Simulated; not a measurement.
Results of a calculation; reference values are marked as such.
Ts, configuration [Rn] 5f14 6d9 7s2 7p6 (a chosen configuration; the ground configuration is not known). Level of theory: scalar-relativistic Kohn-Sham, SCAN, spin-polarised, spherical densities, finite nucleus; open shells are filled with parallel spins first (spin-orbit coupling, left out, can overturn this in heavy ions); meta-GGA in the generalised Kohn-Sham scheme; Fermi nuclear charge, rms radius 6.13 fm (estimated from 0.836 A^(1/3) + 0.57 fm) (a radial shooting solver on a logarithmic mesh with Libxc functionals). Some entries of the table are withheld. Estimate them.

orbital  occ.  eigenvalue (eV)  <r^2> (bohr^2)  <1/r> (bohr^-1)
1s up       1        -217484.6       0.0001192            211.8
1s down     1        -217484.6       0.0001192            211.8
2s up       1        -45373.44        0.001722            49.95
2s down     1        -45373.40        0.001722            49.95
2p up       3        -32886.81        0.001900            33.38
2p down     3        -32886.75        0.001900            33.38
3s up       1        -12329.08         0.01133            17.51
3s down     1        -12329.05         0.01133            17.51
3p up       3        -9014.005         0.01422            13.10
3p down     3        -9013.971         0.01422            13.10
3d up       5        -7186.405         0.01229            11.66
3d down     5        -7186.353         0.01229            11.66
4s up       1        -3627.543         0.05057            7.599
4s down     1        -3627.456         0.05057            7.599
4p up       3        -2556.702         0.06615            5.994
4p down     3        -2556.645         0.06615            5.994
4d up       5        -1860.093         0.07168            5.326
4d down     5        -1860.023         0.07168            5.326
4f up       7        -1239.520         0.06414            4.943
4f down     7        -1239.446         0.06413            4.943
5s up       1        -997.3774          0.1924            3.605
5s down     1        -997.1690          0.1924            3.605
5p up       3        -638.3400          0.2633            2.891
5p down     3        -638.1878          0.2633            2.890
5d up       5        -379.2075          0.3332            2.482
5d down     5        -379.0687          0.3330            2.482
6s up       1        -210.0901          0.7551            1.687
6s down     1        -209.3480          0.7534            1.690
5f up       7        -145.7935          0.4496            2.070
5f down     7        -145.5861          0.4487            2.071
6p up       3        -108.0109           1.166            1.293
6p down     3        -107.0490           1.169            1.292
6d up       5         -35.2516           1.993           0.9750
6d down     4         -34.6384           2.013           0.9700
7s down     1         -26.9284           3.836           0.7044
7s up       1         -26.8170           3.844           0.7037
7p up       3              (1)           8.364           0.4636
7p down     3              (2)           8.457           0.4631

Answer. 
(1) 7p up eigenvalue (eV): -7.4131
(2) 7p down eigenvalue (eV): -7.2926

Timing: the run behind this needed 0.46 s of wall time on one thread (processor not recorded).
